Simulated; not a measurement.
Relaxation path of SbBr3 (intended: SMILES [Br][Sb]([Br])[Br]) (positions of Sb1 and Br2 exchanged). Calculation: B3LYP (VWN5)/def2-TZVP with def2 ECPs, restricted.

SMILES: [Br][Sb]([Br])[Br]
```xyz
4

Sb     0.5202    -2.1271    -0.3279
Br     0.0047     0.0023     0.9802
Br     1.5833     1.5106    -0.3387
Br    -2.1082     0.6143    -0.3136
```
Charge 0, spin multiplicity 1.

Energy above the end point at the optimiser's evaluations (trial steps that it rejected included):

(evaluation, kcal/mol): (1, 22.30); (2, 6.59); (3, 2.65); (4, 1.29); (5, 1.19); (6, 1.09); (7, 0.98); (8, 0.89); (9, 0.68); (10, 0.31); (11, 0.32); (12, 0.01); (13, 0.00); (14, 0.00)

Distances along the way (Å):

| evaluation | Sb1–Br3 | Sb1–Br4 | Br2–Br3 | Br2–Br4 |
|---|---|---|---|---|
| 1 | 3.79 | 3.80 | 2.55 | 2.55 |
| 3 | 4.27 | 4.27 | 2.77 | 2.77 |
| 6 | 4.37 | 4.37 | 2.77 | 2.77 |
| 8 | 4.28 | 4.28 | 2.80 | 2.80 |
| 11 | 4.00 | 4.00 | 2.69 | 2.69 |
| 14 | 4.10 | 4.10 | 2.70 | 2.70 |

Outcome: it keeps the bonding that the shown geometry already has, which is not the intended one; minimum (C2v). Another start of this set ends 123.0 kcal/mol lower at this level (the intended structure, SMILES [Br][Sb]([Br])[Br]; C3v).
